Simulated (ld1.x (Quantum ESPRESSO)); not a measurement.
Np (Z = 93), TM: configuration errors across variants

Np (Z = 93), norm-conserving Troullier–Martins (Kleinman–Bylander form), made with ld1.x (Quantum ESPRESSO) 7.5 (LDA (PZ), scalar-relativistic). Core [Rn], reference 5f4 6d1 7s1.5 7p0 (charge +0.5). Waves: 7s (bound): rc 2.45 bohr; 7p (bound, empty): rc 3.40 bohr; 6d (bound): rc 4.10 bohr; 5f (bound): rc 1.70 bohr. Local part: all-electron potential smoothed inside 3.25 bohr (lloc = -1). Core correction: none.

All-electron excitation energies from the reference (eV): (1) 5f4 6d1 7s1 7p0 4.181; (2) 5f4 6d1 7s0 7p0 16.738; (3) 5f4 6d0 7s0 7p0 35.313; (4) 5f3 6d2 7s1 7p0 7.884; (5) 5f5 6d1 7s0 7p0 4.750; (6) 5f4 6d1 7s0 7p2 4.139.

Tests that are not counted but printed errors over 1 eV. “base”: 5f4 6d1 7s2 7p0 (spin-polarised) (solver errors, printed error -268 eV); 5f4 6d1 7s2 7p0 (solver errors, printed error -266 eV); 1 more. “all radii scaled by about 0.86 (s 2.10, p 2.92, d 3.52, f 1.46 bohr); local potential all-electron potential smoothed inside 2.78 bohr (lloc = -1)”: 5f3 6d2 7s1 7p0 (solver errors, printed error -3.5 eV). “all radii scaled by about 0.95 (s 2.34, p 3.24, d 3.92, f 1.62 bohr); local potential all-electron potential smoothed inside 3.10 bohr (lloc = -1)”: 5f4 6d1 7s1.5 7p0 (spin-polarised) (solver errors, printed error +5.7 eV); 5f4 6d1 7s2 7p0 (spin-polarised) (solver errors, printed error -233 eV). “all radii scaled by about 1.08 (s 2.64, p 3.66, d 4.42, f 1.84 bohr); local potential all-electron potential smoothed inside 3.50 bohr (lloc = -1)”: 5f3 6d2 7s1 7p0 (solver errors, printed error -163 eV).

1 further variants failed, have other tests or too few solved ones, and are left out.

A true bound ghost makes a file unfit for plane-wave use even where its test errors are small: the radial tests pick states by their node count and pass the ghost by. Where a test does run into it, the solver fails or the error is huge.

Errors AE − PS in meV (a dash: test not solved or not reliable):

```csv
change,(1),(2),(3),(4),(5),(6),bound ghosts
base,-4.4,+83,+369,-565,-267,+40,s
"all radii scaled by about 0.86 (s 2.10, p 2.92, d 3.52, f 1.46 bohr); local potential all-electron potential smoothed inside 2.78 bohr (lloc = -1)",+5.0,+147,+420,–,-66,+86,"s, p"
"all radii scaled by about 0.95 (s 2.34, p 3.24, d 3.92, f 1.62 bohr); local potential all-electron potential smoothed inside 3.10 bohr (lloc = -1)",-0.6,+96,+369,-558,-202,+63,"s, p"
"all radii scaled by about 1.08 (s 2.64, p 3.66, d 4.42, f 1.84 bohr); local potential all-electron potential smoothed inside 3.50 bohr (lloc = -1)",+7.2,+69,+392,–,-369,+17,s
"all radii scaled by about 1.15 (s 2.80, p 3.90, d 4.70, f 1.94 bohr); local potential all-electron potential smoothed inside 3.72 bohr (lloc = -1)",+3.4,+62,+420,-112,-430,+5.2,none
"all radii scaled by about 1.29 (s 3.16, p 4.40, d 5.30, f 2.20 bohr); local potential all-electron potential smoothed inside 4.20 bohr (lloc = -1)",-0.6,+30,+489,-500,-643,-7.1,p
```

Task: Give the same row for: all radii scaled by about 1.39 (s 3.40, p 4.72, d 5.70, f 2.36 bohr); local potential all-electron potential smoothed inside 4.52 bohr (lloc = -1).

Result: -2.5, +9.9, +571, -552, -644, -7.7; bound ghosts: none.

Time and hardware: 7 timed runs behind this needed 2.8 to 5.3 s of wall time each (median 2.9 s), on one thread (processor not recorded).
